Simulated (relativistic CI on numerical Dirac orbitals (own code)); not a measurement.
**Rg⁴⁹⁺: q coefficients and field-shift factors**

These numbers are calculated, not measured: Dirac-Coulomb-Breit CI, orbitals from a KLI potential per configuration, derivatives by finite differences, unscaled Slater integrals, QED left out (own radial code, finite nucleus).

Configurations in the expansion (outside the closed core [Kr] 4d10): 4f14.5s2, 4f14.5s.5p, 4f14.5p2, 4f14.5s.5d, 4f14.5s.5f, 4f14.5d2, 4f12.5s2.5p2, 4f14.5p.5d. Levels of other configurations are missing.

With x = (α/α₀)² − 1 an excitation energy changes as ω = ω₀ + qx; K = 2q/ω₀ is the relative enhancement. Terms are leading LS components, so labels can repeat. The field-shift factor is F = δν/δ⟨r²⟩ for the transition from the lowest level.

Lowest level 4f14.5s2 1S_0.

```
           Level  ω₀ (cm⁻¹)   q (cm⁻¹)      K  F (GHz/fm²)
4f14.5s.5p 3P°_0     817367     213800  0.523       -24200
4f14.5s.5p 3P°_1     881212     236600  0.537       -24300
   4f14.5p2 3P_0    1838654     482000  0.524       -48600
4f14.5s.5p 3P°_2    2929791  3.871e+06   2.64       -31000
4f14.5s.5p 1P°_1    3041540   3.83e+06   2.52       -30700
   4f14.5p2 3P_1    3888738  4.094e+06   2.11       -55300
   4f14.5p2 1D_2    3901593  4.089e+06    2.1       -54700
 4f14.5s.5d 3D_1    4329704  3.955e+06   1.83       -30800
 4f14.5s.5d 3D_2    4362811  3.954e+06   1.81       -31000
 4f14.5s.5d 3D_3    4689556  4.348e+06   1.85       -30700
 4f14.5s.5d 1D_2    4744904   4.33e+06   1.82       -31000
4f14.5p.5d 3F°_2    5195693  4.208e+06   1.62       -55200
4f14.5p.5d 3D°_1    5314408  4.175e+06   1.57       -55200
```

At this charge energies of transitions that change n are usually good to better than 1 %, and those within a shell (Δn = 0) to a few per cent.
